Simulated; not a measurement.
Values are calculated unless marked as measured or tabulated.
At2+, configuration [Hg] 6p3.

Code: a radial shooting solver on a logarithmic mesh with Libxc functionals. Model: non-relativistic Kohn-Sham, LB94 model potential, spin-polarised, spherical densities, point nucleus; open shells are filled with parallel spins first (spin-orbit coupling, left out, can overturn this in heavy ions); relativity is left out, which matters for an element this heavy.

Energy parts (eV):
| part | energy |
|---|---|
| kinetic | 579833.15 |
| electron-nucleus | -1376031.26 |
| Hartree | 227874.39 |
(The LB94 potential has no energy functional, so no total or exchange-correlation energy is given.)

Orbitals (lengths in bohr, moments of r in powers of bohr; r(max) is where P^2 peaks):
\begin{tabular}{lrrrrr}
orbital & occ. & eigenvalue (eV) & <1/r> & <r^4> & r(max) \\ \hline
1s up & 1 & -85394.73 & 84.48 & 4.496e-07 & 0.01182 \\
1s down & 1 & -85394.73 & 84.48 & 4.496e-07 & 0.01182 \\
2s up & 1 & -14556.23 & 19.96 & 0.00007130 & 0.06405 \\
2s down & 1 & -14556.19 & 19.96 & 0.00007130 & 0.06405 \\
2p up & 3 & -14047.22 & 20.02 & 0.00004436 & 0.04960 \\
2p down & 3 & -14047.15 & 20.02 & 0.00004436 & 0.04960 \\
3s up & 1 & -3559.367 & 7.795 & 0.002353 & 0.1741 \\
3s down & 1 & -3559.323 & 7.795 & 0.002353 & 0.1741 \\
3p up & 3 & -3312.932 & 7.760 & 0.002059 & 0.1634 \\
3p down & 3 & -3312.881 & 7.760 & 0.002059 & 0.1634 \\
3d up & 5 & -2851.091 & 7.705 & 0.001341 & 0.1278 \\
3d down & 5 & -2851.046 & 7.705 & 0.001341 & 0.1278 \\
4s up & 1 & -845.4296 & 3.449 & 0.04936 & 0.3849 \\
4s down & 1 & -845.3831 & 3.449 & 0.04936 & 0.3849 \\
4p up & 3 & -735.2599 & 3.371 & 0.05190 & 0.3827 \\
4p down & 3 & -735.2163 & 3.371 & 0.05190 & 0.3827 \\
4d up & 5 & -530.8429 & 3.211 & 0.05730 & 0.3723 \\
4d down & 5 & -530.8070 & 3.211 & 0.05730 & 0.3723 \\
4f up & 7 & -251.5842 & 2.937 & 0.07124 & 0.3227 \\
4f down & 7 & -251.5483 & 2.937 & 0.07123 & 0.3227 \\
5s up & 1 & -174.9570 & 1.529 & 1.056 & 0.8182 \\
5s down & 1 & -174.8438 & 1.528 & 1.064 & 0.8182 \\
5p up & 3 & -135.9824 & 1.429 & 1.379 & 0.8546 \\
5p down & 3 & -135.9479 & 1.426 & 1.396 & 0.8550 \\
5d down & 5 & -71.0120 & 1.189 & 2.990 & 0.9617 \\
5d up & 5 & -70.7671 & 1.195 & 2.940 & 0.9592 \\
6s down & 1 & -38.4487 & 0.6297 & 31.48 & 1.847 \\
6s up & 1 & -37.9369 & 0.6171 & 33.89 & 1.867 \\
6p down & 0 & -28.6263 & 0.5448 & 56.42 & 2.079 \\
6p up & 3 & -28.4987 & 0.5295 & 61.17 & 2.123 \\
7s up & 0 & -15.1546 & 0.2940 & 618.7 & 4.189 \\
7s down & 0 & -14.8558 & 0.2884 & 636.1 & 4.193 \\
5f down & 0 & -12.2647 & 0.5085 & 160.2 & 1.744 \\
5f up & 0 & -12.2322 & 0.4765 & 193.7 & 1.938 \\
\end{tabular}

The highest occupied level is 6p up at -28.499 eV. The configuration is held as typed, so some empty levels lie below it. Spin moment in Bohr magnetons: 3. The density falls to 0.001 e/bohr^3 at r = 4.11 bohr. The electron density at the nucleus is 4.421e+05 e/bohr^3. The spin density at the nucleus is -1.759 e/bohr^3 (1s -0.154, 2s 0.137, 3s 0.115, 4s 0.215, 5s 0.552, 6s -2.623). Summed over all electrons, <r^2> = 56.96 bohr^2, which gives a Langevin (diamagnetic) susceptibility term of -45.1 x 10^-6 cm^3/mol. For comparison, the ionisation energy in NIST's Atomic Spectra Database is 26.58 eV (semi-empirical). In exact Kohn-Sham theory the highest level is minus the ionisation energy, but local and semilocal functionals leave it too shallow, through self-interaction and a potential that decays too fast; potentials with the right tail come closer.

Cost: the calculation behind this needed 0.41 s of wall time on one thread (processor not recorded).
